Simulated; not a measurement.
Consider the hydrogenolysis of a C–N bond: `N=C(N)[SiH3]` + H₂ → `N=C[SiH3]` + NH₃.

Calculated with an electronic-structure code (gas phase, PBE0-D4/def2-TZVP geometries, no zero-point term in ΔE). CCSD(T)/CBS adds triple-zeta CCSD(T) − MP2 to the extrapolated MP2 energy (def2 sets, frozen cores). This one scheme is used for every species. Functionals use def2-TZVPP. B3LYP here is the variant with VWN-RPA as its local correlation; programs differ in this. Each species was taken in one conformer, which may not be the lowest.

`N=C(N)[SiH3]`:

```xyz
10

N    -0.220   -0.650   -1.550
C     0.118   -0.027   -0.490
N     1.113    0.903   -0.362
Si   -0.832   -0.555    1.066
H     0.327   -0.365   -2.367
H     1.550    1.277   -1.190
H     1.154    1.477    0.462
H    -0.392   -1.912    1.472
H    -0.534    0.394    2.177
H    -2.284   -0.542    0.782
```

H₂:

Z-matrix (Å, degrees):
```
H
H 1 0.746
```

`N=C[SiH3]`:

Cartesian coordinates in Å:
```
N 0.468 0.688 1.496
C 0.680 0.210 0.340
Si -0.775 -0.378 -0.711
H 1.340 0.966 1.954
H 1.696 0.123 -0.078
H -0.584 -1.817 -1.038
H -0.784 0.382 -1.991
H -2.042 -0.173 0.028
```

NH₃:

```xyz
4

N    -0.048    0.270    0.066
H     0.417   -0.225    0.818
H    -0.908   -0.228   -0.130
H     0.539    0.184   -0.754
```

**Question.** Is it downhill or uphill in electronic energy at CCSD(T)/CBS, and by how much? (Estimate.)

**Answer.** Computed: Downhill: ΔE = -28.5 kJ/mol.

**Question.** What do these levels give: PBE0-D4, BHLYP-D4, ωB97M-V, r2SCAN, B3LYP, r2SCANh, LC-ωPBE, RPA@PBE/def2-TZVPP, MP2/def2-SVP, CCSD/def2-SVP, SCS-MP2/def2-QZVPP, HF/CBS(def2)? (Best estimate.)

**Answer.** Computed: PBE0-D4 -14.4, BHLYP-D4 -23.9, ωB97M-V -21.6, r2SCAN -10.4, B3LYP -24.8, r2SCANh -12.8, LC-ωPBE -20.8, RPA@PBE/def2-TZVPP -30.3, MP2/def2-SVP -12.0, CCSD/def2-SVP -25.9, SCS-MP2/def2-QZVPP -27.7, HF/CBS(def2) -44.1 kJ/mol.

Largest T1 diagnostic among the species: 0.014.

From BLYP to BHLYP (50 % exact exchange), in def2-TZVPP and without D4, ΔE moves by −7.8 kJ/mol. At CCSD(T), def2-SVP lies +7.4 kJ/mol from the extrapolated value and def2-TZVPP −0.7 kJ/mol.

Wall-clock times of runs on species here (2 to 10 atoms): CCSD(T)/def2-SVP single point (4 runs), 0.1 to 6 s each; BHLYP-D4/def2-TZVPP single point (4 runs), 0.1 to 6 s each; B97M-V/def2-TZVPP single point (4 runs), 0.15 to 16 s each; CCSD(T)/def2-QZVPP single point (2 runs), 0.15 to 10 s each; PBE0-D4/def2-TZVP relaxation (4 runs), 0.15 to 66 s each; PBE0-D4/def2-TZVP vibrational analysis (4 runs), 0.15 s to 4.4 min each. They ran on 2 threads of various AMD EPYC and Arm Neoverse processors (where recorded). Some hosts were shared with other jobs. The program was a development build.
